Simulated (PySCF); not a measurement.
Isomers of CH8GeOSi, one conformer each; single-point electronic energies without zero-point terms and without any empirical dispersion term.

All values: PBE0/pcSseg-1 (PySCF, non-relativistic), each on one gas-phase PBE0-D3(BJ)/def2-SVP geometry that isn't relaxed in the solvent. The solvent is an IEF-PCM continuum (cavity from Bondi-type radii × 1.2). Only the electrostatic response of the medium enters. Spin–orbit coupling is left out although an atom past zinc is present.

```tsv
isomer	relative energy, gas (kcal/mol)	dipole (D)
`[CH3][GeH2][O][SiH3]`	0.0	1.67
`O[SiH2][CH2][GeH3]`	8.0	1.83
```

Question: How do the relative energies look in acetonitrile (ε = 35.69)?

Answer: 
```json
{"isomer": "`[CH3][GeH2][O][SiH3]`", "relative energy, solvent (kcal/mol)": "0.0", "E(solvent) − E(gas) (kcal/mol)": "-2.0", "dipole in solvent (D)": "2.10"}
{"isomer": "`O[SiH2][CH2][GeH3]`", "relative energy, solvent (kcal/mol)": "5.4", "E(solvent) − E(gas) (kcal/mol)": "-4.5", "dipole in solvent (D)": "2.41"}
```

The order is unchanged. Conformers: `[CH3:1][GeH2:2][O:3][SiH3:4]` with C1–Ge2–O3–Si4 -65°; `[OH:1][SiH2:2][CH2:3][GeH3:4]` with H–O1–Si2–C3 -64°, O1–Si2–C3–Ge4 -38°. `O[SiH2][CH2][GeH3]` gains most from the continuum, and it has the largest gas-phase dipole. The gains span 2.5 kcal/mol, the gas-phase energies 8.0 kcal/mol.

Run times: 4 timed runs behind this (PBE0/pcSseg-1 NMR shielding; inputs of 12 atoms) needed 26 to 39 s of wall time each, on one thread of AMD EPYC or Intel Xeon at 2.5 GHz. The hosts were shared with other jobs, which can slow a run.
